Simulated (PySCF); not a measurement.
Input for PySCF:
```python
from pyscf import gto, scf, cc

mol = gto.M(
    atom='''
Si    0.051100   -0.579800   -0.497900
C     1.469500    0.594200   -0.033500
C    -1.513500   -0.094700    0.462400
H     0.425900   -1.960300   -0.161600
H    -0.209900   -0.488300   -1.941000
H     1.227400    1.626100   -0.273100
H     2.378900    0.339100   -0.569500
H     1.692600    0.548900    1.029000
H    -2.342500   -0.751400    0.215400
H    -1.822300    0.921700    0.233900
H    -1.357100   -0.155500    1.536000
''',
    basis='def2-sv(p)',
    charge=0,
    spin=2,
    verbose=4,
)

mf = scf.UHF(mol)
mf.kernel()

mycc = cc.CCSD(mf)
mycc.kernel()
et = mycc.ccsd_t()
print('E(CCSD(T)) = %.10f' % (mycc.e_tot + et))
mf.analyze()
```

**Question.** What does this run give for the SCF-reference HOMO energy, number of basis functions, total energy, MP2 correlation energy?

**Answer.** 
| Property | Value |
|---|---|
| SCF-reference HOMO energy | -1.42 eV |
| number of basis functions | 62 |
| total energy | -369.2479 Eh |
| MP2 correlation energy | -0.3584 Eh |

These values belong to a triplet (`spin=2`), an excited state of dimethylsilane, whose ground state is a closed-shell singlet. The HOMO is the highest occupied spin-up level. The SCF solution isn't shown to be the lowest triplet.
